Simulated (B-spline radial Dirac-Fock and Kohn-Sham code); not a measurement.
**Magnetic form factor of the 3d shell of At⁶³⁺**

System: astatine as At⁶³⁺, configuration [Ar] 3d4.

Model: configuration-average Dirac-Fock orbitals. Program: a radial finite-basis atomic code. ⟨j_K⟩ is the integral of the 3d radial density with the spherical Bessel function j_K(4πsr), s = sin θ/λ.

```tsv
s (Å⁻¹)	⟨j0⟩	⟨j2⟩	⟨j4⟩
0	1.0000	0.0000	0.0000
0.05	0.9996	0.0002	0.0000
0.1	0.9983	0.0007	0.0000
0.15	0.9961	0.0015	0.0000
0.2	0.9931	0.0027	0.0000
0.25	0.9893	0.0043	0.0000
0.3	0.9847	0.0061	0.0000
0.35	0.9792	0.0083	0.0000
0.4	0.9729	0.0108	0.0000
0.45	0.9658	0.0136	0.0001
0.5	0.9579	0.0167	0.0001
0.6	0.9400	0.0237	0.0002
0.7	0.9192	0.0317	0.0004
0.8	0.8958	0.0407	0.0007
0.9	0.8700	0.0504	0.0011
1	0.8421	0.0609	0.0017
1.1	0.8122	0.0718	0.0024
1.2	0.7807	0.0831	0.0033
1.4	0.7138	0.1064	0.0058
1.6	0.6435	0.1295	0.0092
```

Radial moments of the shell: ⟨r²⟩ = 0.02332, ⟨r⁴⟩ = 0.0009089, ⟨r⁶⟩ = 5.331e-05 in powers of bohr.

Values without a named source are computed, but for edge energies of neutral atoms, which are taken from tables.
